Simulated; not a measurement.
`C[S][Sn]([Cl])([Cl])[Cl]` from Hartree–Fock to CCSD(T)

Cartesian coordinates in Å:
```
C 0.966 0.804 1.126
S -0.387 1.448 0.091
Sn -0.942 -0.551 -1.026
Cl 0.867 -1.404 -2.181
Cl -2.669 -0.209 -2.500
Cl -1.548 -2.211 0.460
H 0.610 0.034 1.808
H 1.787 0.430 0.516
H 1.315 1.658 1.706
```

Total charge 0; spin multiplicity 1. Correlated methods include outer-core shells of Sn, which these sets cover unevenly. Sn: def2 effective core potential. The geometry is a stationary point of PBE0-D4/def2-TZVP. It is one conformer, not always the lowest. Frozen core, restricted reference.

```
     basis      HF (Eh)  MP2 corr.
  def2-SVP  -2028.56665   -0.76738
def2-TZVPP  -2029.23763   -1.22510
def2-QZVPP  -2029.29203   -1.52661
```

(1) Estimate the CCSD correlation energy and the (T) correction in each basis where they were run (hartree).

Answers

(1) 
| basis | CCSD corr. | (T) |
| --- | --- | --- |
| def2-SVP | -0.83171 | -0.02222 |

Wall-clock times of runs on this molecule (9 atoms): PBE0-D4/def2-SVP single point, 2.2 s; PBE0-D4/def2-TZVPP single point, 8 s; MP2/def2-QZVPP single point, 35 s; PBE0-D4/def2-TZVP vibrational analysis, 5.5 min. They ran on 4 threads of Arm Neoverse V2. The hosts were shared, and the program was a development build.
